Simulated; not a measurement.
All-electron atom: Sg+ in [Rn] 5f14 6d2 7s2 6f1 (not the ground configuration).

Method: scalar-relativistic Kohn-Sham, PW91, spin-polarised, spherical densities, finite nucleus; open shells are filled with parallel spins first (spin-orbit coupling, left out, can overturn this in heavy ions); Fermi nuclear charge, rms radius 5.97 fm (estimated from 0.836 A^(1/3) + 0.57 fm); computed with a radial shooting solver on a logarithmic mesh with Libxc functionals.

Energy parts (Ry):
part                        energy
total                  -80912.9590
kinetic                102503.9866
electron-nucleus      -211411.4691
Hartree                 29227.2949
exchange-correlation    -1232.7715

Orbitals (lengths in bohr, moments of r in powers of bohr; r(90%) holds 90 % of the orbital's charge):
orbital  occ.  eigenvalue (Ry)  r(90%)      <r>      <r^2>
1s up       1        -12180.73  0.0205  0.01087  0.0001702
1s down     1        -12180.73  0.0205  0.01087  0.0001702
2s up       1        -2415.407  0.0718  0.04558   0.002492
2s down     1        -2415.403  0.0718  0.04558   0.002492
2p up       3        -1883.125  0.0734  0.04465   0.002455
2p down     3        -1883.121  0.0734  0.04465   0.002455
3s up       1        -637.5992   0.174   0.1184    0.01609
3s down     1        -637.5982   0.174   0.1184    0.01609
3p up       3        -494.2667   0.189   0.1262    0.01853
3p down     3        -494.2656   0.189   0.1262    0.01853
3d up       5        -396.6395   0.179   0.1159    0.01569
3d down     5        -396.6372   0.179   0.1159    0.01569
4s up       1        -176.7305   0.362   0.2530    0.07227
4s down     1        -176.7278   0.362   0.2530    0.07227
4p up       3        -130.2213   0.403   0.2796    0.08872
4p down     3        -130.2188   0.403   0.2796    0.08872
4d up       5        -93.01876   0.425   0.2886    0.09568
4d down     5        -93.01577   0.425   0.2886    0.09568
4f up       7        -56.89636   0.421   0.2762    0.08818
4f down     7        -56.89356   0.421   0.2762    0.08818
5s up       1        -43.73890   0.712   0.5059     0.2861
5s down     1        -43.73209   0.712   0.5059     0.2861
5p up       3        -28.53810   0.821   0.5793     0.3767
5p down     3        -28.53228   0.821   0.5794     0.3767
5d up       5        -15.39810   0.957   0.6616     0.4965
5d down     5        -15.39228   0.957   0.6615     0.4962
5f up       7         -3.38008    1.33   0.8614     0.8793
5f down     7         -3.36177    1.32   0.8575     0.8700
6s up       1         -7.86035    1.53    1.080      1.301
6s down     1         -7.82408    1.52    1.077      1.292
6p up       3         -4.15628    1.95    1.360      2.073
6p down     3         -4.08552    1.94    1.353      2.053
6d up       2         -1.32639    3.03    2.021      4.688
6d down     0         -1.22738    3.06    2.032      4.762
6f up       1         -0.19381    11.4    7.641      66.54
7s up       1         -1.41438    3.74    2.624      7.677
7s down     1         -1.32492    3.81    2.661      7.912
7p up       0         -0.75945    5.18    3.578      14.41
7p down     0         -0.70426    5.35    3.680      15.19
7d up       0         -0.31429    9.37    6.504      47.38

The highest occupied level is 6f up at -2.637 eV. The configuration is held as typed, so some empty levels lie below it. Spin moment in Bohr magnetons: 3. The density falls to 0.001 e/bohr^3 at r = 4.40 bohr.

Run time: the calculation behind this took 0.44 s (wall time) on one thread (processor not recorded).
